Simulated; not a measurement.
`S=BCl` + `C[BH][InH2]` → `B=S` + `C[B](Cl)[InH2]`  (redistribution)

Calculated with an electronic-structure code (gas phase, PBE0-D4/def2-TZVP geometries, no zero-point term in ΔE). CCSD(T)/CBS adds triple-zeta CCSD(T) − MP2 to the extrapolated MP2 energy (def2 sets, frozen cores). This one scheme is used for every species. DFT in def2-TZVPP. HSE06 is defined as in plane-wave codes. def2 core potentials past Kr. For In outer-core shells are correlated without core-valence functions, which leaves a few kJ/mol of doubt a bond.

| level | ΔE (kcal/mol) |
| --- | --- |
| BLYP-D4 | -6.6 |
| r2SCAN-D4 | -6.2 |
| r2SCAN0-D4 | -6.6 |
| HSE06-D4 | -6.6 |
| CAM-B3LYP-D4 | -7.2 |
| r2SCAN0 | -6.5 |
| HF/def2-TZVPP | -7.4 |
| CCSD/def2-TZVPP | -8.0 |

(1) What does CCSD(T)/CBS give? (Best estimate.)

Largest T1 diagnostic among the species: 0.019.

Answers

(1) The program gave: -9.1 kcal/mol. The listed levels differ from it by 2.5, 2.9, 2.5, 2.5, 1.9, 2.6, 1.7, 1.1 kcal/mol.

At CCSD(T), def2-SVP lies +1.0 kcal/mol from the extrapolated value and def2-TZVPP +0.8 kcal/mol. Leaving LDA and LC-ωPBE aside and taking each functional with its dispersion term where it has one, the values, not all of them listed here, spread over 2.8 kcal/mol, from ωB97M-V to B97M-V.

CCSD(T)/CBS has its own doubt, a few kJ/mol and more with outer-core shells, so smaller differences from it don't rank the levels.

Wall times of runs on species here (3 to 9 atoms): CCSD(T)/def2-SVP single point (4 runs), 0.31 to 5.5 s each on 2 threads; PBE0-D4/def2-TZVP vibrational analysis (4 runs), 7 to 99 s each on 2 threads, plus one NVIDIA H100 GPU for one of the runs. They ran on AMD EPYC 7R13 or Arm Neoverse V2. The hosts and some GPUs were shared with other jobs. The program was a development build.
